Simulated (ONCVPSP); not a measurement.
Logarithmic derivatives: Fr, ONCV

francium (Fr), optimised norm-conserving Vanderbilt (ONCV), made with ONCVPSP 4.0.1 (PBEsol, fully relativistic). Core [Xe] 4f14 5d10, reference 6s2 6p6 6d0.5 7s0.5. Waves: 6s+7s: rc 2.80 bohr, ncon 4, nbas 7, qcut 3.9 1/bohr, 2 projectors; 6p: rc 3.20 bohr, ncon 4, nbas 8, qcut 4.4 1/bohr, 3 projectors, debl 2 Ha; 6d: rc 4.00 bohr, ncon 3, nbas 7, qcut 2.1 1/bohr, 1 projector. Local part: polynomial inside 2.10 bohr (lpopt 5, dvloc0 0 Ha). Core correction: none.

Open shells are filled in proportion to 2j + 1.

The phase is arctan(r·R′/R) of the radial function R(r), unwrapped; energies in Ha, scanned from -3 to 5 Ha. A pole is an energy at which the radial function vanishes at the test radius. The pseudo phase is shifted by a multiple of π to meet the all-electron one at the reference energy, and phase errors are pseudo minus all-electron; the curves can meet again beyond the range given. Levels narrower than the energy grid can be missing from the lists of poles.

For each channel, where are the poles, and over which energies does the pseudopotential scatter like the atom?

```csv
channel,radius (bohr),reference energy (Ha),"poles, all-electron","poles, pseudo",unbroken range about the reference energy with phases within 0.05 rad,phase error 1 Ha above the reference energy (rad)
s,2.85,-0.09,"-0.90, 2.42","-0.90, 1.96, 2.75",below 1.9,-0.006
p3/2,3.25,-0.42,"-0.20, 2.33","-0.20, 2.33",the whole range,-0.001
p1/2,3.25,-0.59,"-0.46, 1.95","-0.46, 1.95",the whole range,-0.002
d5/2,4.05,-0.01,"0.32, 1.89, 4.32","0.32, 1.77, 2.89",below 0.7,+0.257
d3/2,4.05,-0.02,"0.29, 1.84, 4.24","0.29, 1.94, 2.90",below 0.6,+0.498
```

Note: no bound ghost flagged; GHOST(+) flagged for s at 56.8 eV, p3/2 at 175.1 eV, p1/2 at 180.4 eV.

Phases in the p1/2 channel:

```csv
E (Ha),all-electron,pseudo
-2.98,1.416,1.416
-2.76,1.408,1.408
-2.54,1.398,1.398
-2.32,1.387,1.387
-2.10,1.372,1.372
-1.88,1.354,1.354
-1.66,1.330,1.330
-1.44,1.295,1.294
-1.22,1.236,1.236
-1.00,1.105,1.105
-0.78,0.447,0.447
-0.56,-1.389,-1.389
-0.34,-1.679,-1.679
-0.12,-1.826,-1.827
0.10,-2.010,-2.010
0.32,-2.424,-2.425
0.54,-3.487,-3.489
0.76,-4.195,-4.195
0.98,-4.435,-4.436
1.20,-4.547,-4.548
1.42,-4.614,-4.614
1.64,-4.661,-4.661
1.86,-4.698,-4.698
2.08,-4.731,-4.731
2.30,-4.764,-4.764
2.52,-4.800,-4.800
2.74,-4.848,-4.848
2.96,-4.920,-4.920
3.18,-5.063,-5.063
3.40,-5.512,-5.512
3.62,-6.901,-6.901
3.84,-7.464,-7.465
4.06,-7.627,-7.627
4.28,-7.702,-7.703
4.50,-7.746,-7.748
4.72,-7.777,-7.779
4.94,-7.800,-7.803
```

Timing: the ONCVPSP run behind this took 11 s on one thread (processor not recorded).
